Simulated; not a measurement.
Basis-set extrapolation for `CO[Si](O)(O)O` (PBE0-D4/def2-TZVP geometry, frozen core). Multiplicity 1, RHF reference.

|  | def2-TZVPP | def2-QZVPP |
| --- | --- | --- |
| HF | -630.133298 | -630.160089 |
| MP2 correlation | -1.242923 | -1.342993 |
| CCSD(T) correlation | -1.311114 | not run |

Energies in hartree. Use E(X) = E(∞) + A·exp(−7.88·√X) for Hartree–Fock and E(X) = E(∞) + B·X^(−2.97) for correlation, with X = 3 and 4, and add CCSD(T) minus MP2 of the smaller set to the MP2 limit.

Q: What is the CCSD(T) energy at the basis-set limit?

A: HF limit: -630.160089 + (-0.026791) × 0.13774 = -630.16378. MP2 limit: -1.342993 + (-0.100070) × 0.74074 = -1.41712. Higher-order term: -1.311114 − (-1.242923) = -0.06819. Total: -631.64909 hartree, 5.57 eV below CCSD(T)/def2-TZVPP.

Wall times of runs on this molecule (12 atoms): PBE0-D4/def2-TZVPP single point, 3.4 s; CCSD(T)/def2-TZVPP single point, 6 min. They ran on 4 threads of Arm Neoverse V2. The hosts were shared with other jobs. The program was a development build.
